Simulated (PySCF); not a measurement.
# Mt⁸²⁺: ionisation energy

Mt⁸²⁺ [Ar] 3d9 (2D) → Mt⁸³⁺ [Ar] 3d8 (3F), as a difference of total energies. Calculation: PySCF 2.14, in an uncontracted even-tempered set (16 s from 30 bohr⁻², ratio 2.5; 13 p from 39 bohr⁻², ratio 2.5; 7 d from 39 bohr⁻², ratio 2.5; 4 f from 150 bohr⁻², ratio 2.7; 3 g from 230 bohr⁻², ratio 2.7); the spin-free X2C one-electron Hamiltonian (Gaussian nucleus). Correlated levels: outer shells: [Ne] frozen; virtual orbitals above 40 to 60 times the deepest correlated orbital energy dropped. The calculations carry no spin-orbit coupling.

```csv
method,ionisation energy (eV)
UHF,11838.1
LDA,11835.5
PBE,11834.1
PBE0,11835.8
r2SCAN,11834.1
M06-L,11838.0
M06-2X,11840.5
MP2 (outer shells),11840.0
SCS-MP2 (outer shells),11839.7
```

Spin-orbit coupling is strong in these open shells (close to jj coupling). The scalar numbers leave it out and a first-order estimate fails, so it can dominate the gap to the real levels.

Breit and QED terms and the two-electron picture change are absent.

For comparison: 11660 ± 170 eV (theoretical estimate listed by NIST; NIST Atomic Spectra Database, ionization energies).
